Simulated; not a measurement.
Program: an electronic-structure code. Geometries: PBE0-D4/def2-TZVP. ΔE: electronic, gas phase. CCSD(T)/CBS adds triple-zeta CCSD(T) − MP2 to the extrapolated MP2 energy (def2 sets, frozen cores). def2 core potentials past Kr. For Sn outer-core shells are correlated without core-valence functions, which leaves a few kJ/mol of doubt a bond. Each species was taken in one conformer, which may not be the lowest.

`F[CH2][SnH2][Cl]` + `BCS` → `B[CH2][SnH2][Cl]` + `FCS`  (formal exchange of groups at the Sn–C bond)

`F[CH2][SnH2][Cl]`:

Cartesian coordinates in Å:
```
F 1.573 -0.742 1.155
C 1.149 0.159 0.197
Sn -0.999 0.036 -0.042
Cl -1.349 -1.353 -1.889
H 1.630 -0.082 -0.754
H 1.445 1.165 0.508
H -1.700 1.534 -0.458
H -1.750 -0.718 1.283
```

`BCS`:

Cartesian coordinates in Å:
```
B 0.135 0.836 0.610
C -0.402 -0.515 0.077
S 0.089 -1.073 -1.574
H 1.009 1.441 0.059
H -0.315 1.262 1.635
H -1.496 -0.531 0.136
H -0.079 -1.254 0.829
H 1.058 -0.166 -1.773
```

`B[CH2][SnH2][Cl]`:

```xyz
10

B    -0.778   -1.069    0.860
C     0.248    0.039    1.019
Sn    0.205    0.759   -1.041
Cl    2.167   -0.060   -2.001
H    -0.447   -2.149    0.460
H    -1.943   -0.846    1.031
H     1.299   -0.232    1.129
H    -0.014    0.919    1.608
H     0.330    2.456   -1.052
H    -1.068    0.185   -2.014
```

`FCS`:

Cartesian coordinates in Å:
```
F 1.143 -1.010 -0.100
C 0.258 -0.001 -0.398
S -0.386 0.818 1.056
H -0.551 -0.424 -0.993
H 0.785 0.764 -0.972
H -1.250 -0.147 1.407
```

```tsv
species	SCS-MP2/def2-QZVPP energy (Eh)
`F[CH2][SnH2][Cl]`	-813.74197
`BCS`	-463.52074
`B[CH2][SnH2][Cl]`	-739.97625
`FCS`	-537.31348
```

Problem. Work out ΔE.

Solution. ΔE = (-739.97625) + (-537.31348) − (-813.74197) − (-463.52074) = -0.02702 Eh = -70.9 kJ/mol. CCSD(T)/CBS gives -71.3 kJ/mol.

Largest T1 diagnostic among the species: 0.012.

In def2-TZVPP, CCSD(T) changes the Hartree–Fock value by −13.7 kJ/mol (the triples alone add −3.1 kJ/mol) and MP2 changes it by −19.1 kJ/mol.

Wall times of runs on species here (6 to 10 atoms): PBE0-D4/def2-TZVPP single point (4 runs), 1.4 to 3.1 s each on 2 to 4 threads; MP2/def2-QZVPP single point (4 runs), 7 to 20 s each on 2 to 4 threads; PBE0-D4/def2-TZVP relaxation (4 runs), 13 to 80 s each on 2 to 4 threads; PBE0-D4/def2-TZVP vibrational analysis (2 runs), 38 to 62 s each on 2 threads; CCSD(T)/def2-TZVPP single point (4 runs), 14 s to 2.7 min each on 2 to 4 threads. The processor was Arm Neoverse V1. The hosts were shared with other jobs. The program was a development build.
